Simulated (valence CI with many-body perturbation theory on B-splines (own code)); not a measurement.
# E1 line list for Ts CV

Calculated by relativistic CI+MBPT: three valence electrons over a frozen Dirac-Fock core [Ne], radial functions for each j: 11 s, 11 p, 10 d, 8 f, 5 g, 2 h, with the one-electron correlation potential Σ1 (screened to all orders), the two-electron term Σ2, the three-electron term Σ3, Breit, model QED; selected single and double excitations, second order for the rest, scaled by the run's own slope (own B-spline code, finite nucleus).

No measured spectrum was set against this ion. As an estimate, large intervals hold to a few tenths of a per cent, small ones and those within an open d or f shell to about a per cent. The start configuration was taken from a lighter ion of the sequence.

Lines 201 to 250 of 568 in falling wavelength, among levels below 1058.3 Ry, chosen from the strongest by gf and those to the six lowest levels. Wavelengths and rates use the calculated energies. Electric multipoles are in the length gauge, E1 and E2 with the static RPA response of the core. Weak lines are less certain than strong ones. Lines between different terms over intervals too small for the method are left out, as are lines whose strength nearly cancels. The highest levels of a list are the least certain.

Levels are named by their leading jj configuration (3d3/2^4 stands for four electrons in 3d with j = 3/2), which in mixed levels can hold well under half, so a name can repeat and another be missing. Letters in brackets count levels of one name in rising energy.

| λ vac (Å) | Upper | Lower | A (s⁻¹) | log gf | Branch % |
| --- | --- | --- | --- | --- | --- |
| 2.929 | (3p3/2 3d3/2^2) J=3/2 [a] | (3s 3d3/2^2) J=3/2 | 3.14e+13 | -0.79 | 4.8 |
| 2.929 | (3p1/2 3p3/2^2) J=3/2 | (3s 3p1/2 3p3/2) J=3/2 [b] | 3.05e+13 | -0.80 | 8.9 |
| 2.928 | (3p3/2 3d3/2 3d5/2) J=7/2 [c] | (3s 3d3/2 3d5/2) J=5/2 [b] | 9.20e+13 | -0.02 | 20.7 |
| 2.927 | (3p3/2 3d3/2 3d5/2) J=5/2 [c] | (3s 3d3/2 3d5/2) J=5/2 [b] | 4.85e+13 | -0.43 | 10.7 |
| 2.926 | (3p1/2 3p3/2 3d5/2) J=7/2 [b] | (3s 3p1/2 3d5/2) J=5/2 [b] | 1.50e+13 | -0.81 | 16.5 |
| 2.925 | (3p3/2 3d3/2 3d5/2) J=5/2 [a] | (3s 3d3/2 3d5/2) J=3/2 [a] | 6.98e+13 | -0.27 | 15.5 |
| 2.925 | (3p1/2 3p3/2 3d3/2) J=3/2 [a] | (3s 3p1/2 3d3/2) J=5/2 | 5.90e+13 | -0.52 | 26.9 |
| 2.925 | (3p1/2 3p3/2 3d5/2) J=5/2 [a] | (3s 3p1/2 3d5/2) J=7/2 | 2.39e+13 | -0.74 | 20.2 |
| 2.924 | (3p1/2 3d3/2^2) J=5/2 | (3p1/2^2 3d3/2) J=3/2 | 6.32e+13 | -0.31 | 98.7 |
| 2.924 | (3p1/2 3p3/2 3d5/2) J=5/2 [b] | (3s 3p1/2 3d5/2) J=3/2 | 5.51e+13 | -0.37 | 26.7 |
| 2.924 | (3p3/2^2 3d5/2) J=3/2 | (3s 3p3/2 3d5/2) J=5/2 [b] | 1.59e+14 | -0.09 | 31.2 |
| 2.924 | (3p3/2 3d3/2 3d5/2) J=9/2 [b] | (3s 3d3/2 3d5/2) J=7/2 [b] | 2.10e+14 | 0.43 | 48.4 |
| 2.924 | (3s 3p3/2 3d3/2) J=3/2 [b] | (3s^2 3d3/2) J=3/2 | 1.30e+14 | -0.18 | 22.4 |
| 2.923 | (3p3/2 3d3/2 3d5/2) J=1/2 [a] | (3s 3d3/2 3d5/2) J=3/2 [a] | 1.23e+14 | -0.50 | 26.7 |
| 2.923 | (3p3/2 3d3/2 3d5/2) J=5/2 [b] | (3s 3d3/2 3d5/2) J=3/2 [a] | 1.23e+14 | -0.03 | 27.3 |
| 2.922 | (3p3/2^2 3d5/2) J=7/2 | (3s 3p3/2 3d5/2) J=7/2 [a] | 1.29e+14 | 0.12 | 26.0 |
| 2.922 | (3p3/2^2 3d5/2) J=3/2 | (3s 3p3/2 3d5/2) J=3/2 [b] | 1.49e+14 | -0.12 | 29.2 |
| 2.922 | (3p3/2^2 3d5/2) J=9/2 | (3s 3p3/2 3d5/2) J=7/2 [a] | 2.80e+13 | -0.45 | 5.7 |
| 2.922 | (3p1/2 3p3/2 3d5/2) J=5/2 [b] | (3s 3p1/2 3d5/2) J=5/2 [b] | 1.77e+13 | -0.87 | 8.6 |
| 2.921 | (3p1/2 3p3/2 3d5/2) J=7/2 [a] | (3s 3p1/2 3d5/2) J=5/2 [a] | 1.68e+14 | 0.24 | 84.1 |
| 2.921 | (3p3/2 3d3/2^2) J=5/2 | (3s 3d3/2^2) J=3/2 | 2.67e+14 | 0.31 | 41.7 |
| 2.921 | (3p3/2^3) J=3/2 | (3s 3p3/2^2) J=3/2 | 4.98e+14 | 0.41 | 66.1 |
| 2.921 | (3p3/2 3d3/2 3d5/2) J=3/2 [c] | (3s 3d3/2 3d5/2) J=3/2 [b] | 1.28e+14 | -0.18 | 28.3 |
| 2.921 | (3s 3p3/2 3d5/2) J=7/2 [b] | (3s^2 3d5/2) J=5/2 | 3.21e+14 | 0.52 | 98.9 |
| 2.920 | (3p3/2^2 3d5/2) J=5/2 [b] | (3s 3p3/2 3d5/2) J=5/2 [b] | 3.23e+14 | 0.39 | 64.2 |
| 2.920 | (3d3/2^2 3d5/2) J=5/2 [a] | (3p1/2 3d3/2 3d5/2) J=3/2 [b] | 2.52e+13 | -0.71 | 6.3 |
| 2.920 | (3p3/2^2 3d3/2) J=3/2 [b] | (3s 3p3/2 3d3/2) J=5/2 [b] | 2.19e+14 | 0.05 | 31.9 |
| 2.920 | (3p3/2 3d3/2 3d5/2) J=1/2 [b] | (3s 3d3/2 3d5/2) J=1/2 | 2.84e+14 | -0.14 | 62.8 |
| 2.920 | (3p3/2 3d3/2 3d5/2) J=5/2 [b] | (3s 3d3/2 3d5/2) J=7/2 [a] | 2.77e+13 | -0.67 | 6.1 |
| 2.919 | (3p3/2 3d3/2^2) J=1/2 | (3s 3d3/2^2) J=3/2 | 1.97e+14 | -0.30 | 30.2 |
| 2.919 | (3s 3p1/2 3p3/2) J=3/2 [b] | (3s^2 3p1/2) J=1/2 | 7.57e+13 | -0.41 | 99.8 |
| 2.919 | (3p3/2 3d3/2 3d5/2) J=7/2 [c] | (3s 3d3/2 3d5/2) J=9/2 | 2.51e+13 | -0.59 | 5.6 |
| 2.918 | (3p3/2^2 3d5/2) J=5/2 [b] | (3s 3p3/2 3d5/2) J=3/2 [b] | 1.92e+13 | -0.83 | 3.8 |
| 2.917 | (3p1/2 3p3/2^2) J=5/2 | (3s 3p1/2 3p3/2) J=5/2 | 3.13e+13 | -0.62 | 22.8 |
| 2.916 | (3p1/2 3p3/2 3d3/2) J=1/2 [b] | (3s 3p1/2 3d3/2) J=1/2 | 6.90e+13 | -0.75 | 23.6 |
| 2.915 | (3p3/2 3d3/2 3d5/2) J=5/2 [d] | (3s 3d3/2 3d5/2) J=3/2 [b] | 7.48e+13 | -0.24 | 16.6 |
| 2.915 | (3p1/2 3p3/2 3d3/2) J=7/2 | (3s 3p1/2 3d3/2) J=5/2 | 2.40e+14 | 0.39 | 99.7 |
| 2.915 | (3p3/2 3d3/2 3d5/2) J=3/2 [a] | (3s 3d3/2 3d5/2) J=5/2 [a] | 1.36e+14 | -0.16 | 29.8 |
| 2.914 | (3p3/2 3d3/2 3d5/2) J=9/2 [b] | (3s 3d3/2 3d5/2) J=9/2 | 1.11e+14 | 0.15 | 25.5 |
| 2.914 | (3p3/2 3d3/2 3d5/2) J=5/2 [b] | (3s 3d3/2 3d5/2) J=5/2 [a] | 7.41e+13 | -0.25 | 16.5 |
| 2.914 | (3p1/2 3p3/2 3d3/2) J=1/2 [a] | (3p1/2^2 3p3/2) J=3/2 | 5.05e+13 | -0.89 | 19.5 |
| 2.914 | (3p3/2^2 3d5/2) J=1/2 | (3s 3p3/2 3d5/2) J=3/2 [a] | 3.25e+14 | -0.08 | 64.0 |
| 2.913 | (3s 3p3/2 3d3/2) J=5/2 [b] | (3s^2 3d3/2) J=3/2 | 5.53e+14 | 0.63 | 79.4 |
| 2.913 | (3p3/2^2 3d5/2) J=7/2 | (3s 3p3/2 3d5/2) J=5/2 [a] | 1.63e+14 | 0.22 | 32.8 |
| 2.913 | (3p3/2^3) J=3/2 | (3s 3p3/2^2) J=1/2 | 1.26e+14 | -0.19 | 16.8 |
| 2.913 | (3p1/2^2 3p3/2) J=3/2 | (3s 3p1/2^2) J=1/2 | 4.44e+13 | -0.65 | 99.4 |
| 2.912 | (3p1/2 3p3/2 3d5/2) J=1/2 | (3s 3p1/2 3d5/2) J=3/2 | 6.70e+13 | -0.77 | 91.0 |
| 2.912 | (3p1/2 3p3/2 3d5/2) J=7/2 [b] | (3s 3p1/2 3d5/2) J=7/2 | 1.76e+13 | -0.75 | 19.4 |
| 2.912 | (3d3/2^2 3d5/2) J=3/2 | (3p1/2 3d3/2 3d5/2) J=3/2 [b] | 1.31e+14 | -0.18 | 32.3 |
| 2.910 | (3p3/2 3d3/2 3d5/2) J=9/2 [a] | (3p1/2 3p3/2 3d5/2) J=7/2 [b] | 8.55e+13 | 0.04 | 19.6 |

(1) How does gf follow from A for the line at 2.926 Å?

Answers

(1) gf = 1.4992 × (2J+1)_upper × A / σ², with σ = 34173953 cm⁻¹ and 2J+1 = 8: gf = 0.155.

The run behind this took 92 s (wall time) on one thread of Arm Neoverse V1. The host was shared with other jobs.
